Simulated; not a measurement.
A further run on Al(NMe2)3 (C6H18AlN3).

```yaml
crystal:
  periodic: [false, false, false]
  atoms:
    - {symbol: Al, position_ang: [0.001516, 0.001666, 0.000329]}
    - {symbol: N, position_ang: [1.792259, -0.011938, 0.016473]}
    - {symbol: C, position_ang: [2.589526, -1.091428, -0.522265]}
    - {symbol: C, position_ang: [2.600708, 1.053292, 0.566333]}
    - {symbol: H, position_ang: [3.264896, -0.743238, -1.332793]}
    - {symbol: H, position_ang: [1.947077, -1.880858, -0.945696]}
    - {symbol: H, position_ang: [3.235456, -1.563395, 0.249056]}
    - {symbol: H, position_ang: [1.966669, 1.853513, 0.982105]}
    - {symbol: H, position_ang: [3.259286, 0.692951, 1.385310]}
    - {symbol: H, position_ang: [3.264867, 1.514536, -0.195974]}
    - {symbol: N, position_ang: [-0.884493, 1.557414, -0.043889]}
    - {symbol: C, position_ang: [-2.207029, 1.741307, 0.511356]}
    - {symbol: C, position_ang: [-0.359762, 2.766817, -0.637733]}
    - {symbol: H, position_ang: [-2.220329, 2.524835, 1.298882]}
    - {symbol: H, position_ang: [-2.574160, 0.808242, 0.969429]}
    - {symbol: H, position_ang: [-2.947440, 2.050640, -0.257451]}
    - {symbol: H, position_ang: [0.642082, 2.593194, -1.063650]}
    - {symbol: H, position_ang: [-1.008579, 3.140702, -1.458452]}
    - {symbol: H, position_ang: [-0.271364, 3.593761, 0.099341]}
    - {symbol: N, position_ang: [-0.904948, -1.542800, 0.028563]}
    - {symbol: C, position_ang: [-0.408368, -2.754799, 0.641154]}
    - {symbol: C, position_ang: [-2.214966, -1.715165, -0.558809]}
    - {symbol: H, position_ang: [-1.081642, -3.117597, 1.447034]}
    - {symbol: H, position_ang: [0.584250, -2.589607, 1.091396]}
    - {symbol: H, position_ang: [-0.310140, -3.586465, -0.089372]}
    - {symbol: H, position_ang: [-2.560670, -0.780378, -1.029910]}
    - {symbol: H, position_ang: [-2.216947, -2.502007, -1.343156]}
    - {symbol: H, position_ang: [-2.977765, -2.013227, 0.192390]}
basis:
  gaussian: {orbitals: def2-SVPD}
hamiltonian: {xc: {name: PBE}, dispersion: d3bj}
scf: {omitted_lower_state_checks: [starts]}
output: {forces: true}
```

```sh
$ dft run in.yaml --threads 2 --pin off --events-out ev --progress --plain --max-ram 31744MiB --backend cuda --devices 0, --max-vram 18GiB
```

Output, abridged:

```
Functional definition: PBE
2920 factors; their error is unknown
mean field evaluation 1: about -17525.6674 eV, gradient 1.1e2 eV
mean field evaluation 2: about -17401.8768 eV, gradient 2.3e2 eV
mean field evaluation 4: about -17556.2073 eV, gradient 1.9e1 eV
mean field evaluation 8: about -17556.9521 eV, gradient 3.5e-1 eV
mean field evaluation 16: about -17556.7662 eV, gradient 5.1e-3 eV
mean field -17556.76616491 eV, -645.1992561568 hartree, gradient 1.3e-5 eV, S^2 0.000000; 0 other end points of the search recorded, 0 dependent functions left out
reference -17556.76623909 eV, -645.1992588831 hartree; 44, 44 occupied and 304, 304 virtual orbitals, 2920 factors
Total energy: -17557.48289995 eV, -645.2255956837 hartree
Atom 0 at     0.001516     0.001666     0.000329 Å, force     0.000436     0.000375     0.000492 eV/Å
Atom 1 at     1.792259    -0.011938     0.016473 Å, force     0.161965    -0.003165    -0.000441 eV/Å
Atom 2 at     2.589526    -1.091428    -0.522265 Å, force    -0.042424    -0.068233    -0.024522 eV/Å
Atom 3 at     2.600708     1.053292     0.566333 Å, force    -0.042930     0.070837     0.025315 eV/Å
Atom 4 at     3.264896    -0.743238    -1.332793 Å, force     0.084535     0.066262    -0.111095 eV/Å
Atom 5 at     1.947077    -1.880858    -0.945696 Å, force    -0.081502    -0.101835    -0.061328 eV/Å
Atom 6 at     3.235456    -1.563395     0.249056 Å, force     0.086845    -0.051032     0.131863 eV/Å
Atom 7 at     1.966669     1.853513     0.982105 Å, force    -0.081325     0.103060     0.060095 eV/Å
Atom 8 at     3.259286     0.692951     1.385310 Å, force     0.081736    -0.067683     0.112652 eV/Å
Atom 9 at     3.264867     1.514536    -0.195974 Å, force     0.089253     0.049408    -0.130569 eV/Å
Atom 10 at    -0.884493     1.557414    -0.043889 Å, force    -0.082602     0.138994    -0.002510 eV/Å
Atom 11 at    -2.207029     1.741307     0.511356 Å, force    -0.038422    -0.069033     0.027446 eV/Å
Atom 12 at    -0.359762     2.766817    -0.637733 Å, force     0.082838    -0.003248    -0.026452 eV/Å
Atom 13 at    -2.220329     2.524835     1.298882 Å, force     0.018412     0.109359     0.107575 eV/Å
Atom 14 at    -2.574160     0.808242     0.969429 Å, force    -0.047839    -0.119259     0.065451 eV/Å
Atom 15 at    -2.947440     2.050640    -0.257451 Å, force    -0.089018     0.046926    -0.131778 eV/Å
Atom 16 at     0.642082     2.593194    -1.063650 Å, force     0.128670    -0.022432    -0.061474 eV/Å
Atom 17 at    -1.008579     3.140702    -1.458452 Å, force    -0.100821     0.034832    -0.111993 eV/Å
Atom 18 at    -0.271364     3.593761     0.099341 Å, force     0.001581     0.105849     0.127493 eV/Å
Atom 19 at    -0.904948    -1.542800     0.028563 Å, force    -0.081857    -0.138235     0.002229 eV/Å
Atom 20 at    -0.408368    -2.754799     0.641154 Å, force     0.081339     0.001823     0.027876 eV/Å
Atom 21 at    -2.214966    -1.715165    -0.558809 Å, force    -0.038254     0.070502    -0.028777 eV/Å
Atom 22 at    -1.081642    -3.117597     1.447034 Å, force    -0.103594    -0.033036     0.109095 eV/Å
Atom 23 at     0.584250    -2.589607     1.091396 Å, force     0.127397     0.021033     0.064169 eV/Å
Atom 24 at    -0.310140    -3.586465    -0.089372 Å, force     0.003212    -0.106486    -0.127274 eV/Å
Atom 25 at    -2.560670    -0.780378    -1.029910 Å, force    -0.044776     0.119649    -0.066844 eV/Å
Atom 26 at    -2.216947    -2.502007    -1.343156 Å, force     0.019727    -0.109922    -0.106588 eV/Å
Atom 27 at    -2.977765    -2.013227     0.192390 Å, force    -0.092580    -0.045311     0.129896 eV/Å
Dipole moment:     0.000319     0.000637    -0.000182 e Å
Checks for a lower state left out: starts
```

Hardware: 2 threads of AMD EPYC 7R13 on a shared host and a share (18 GiB) of an NVIDIA H100 80GB HBM3. Wall time 2.9 s, peak host memory 0.93 GiB.
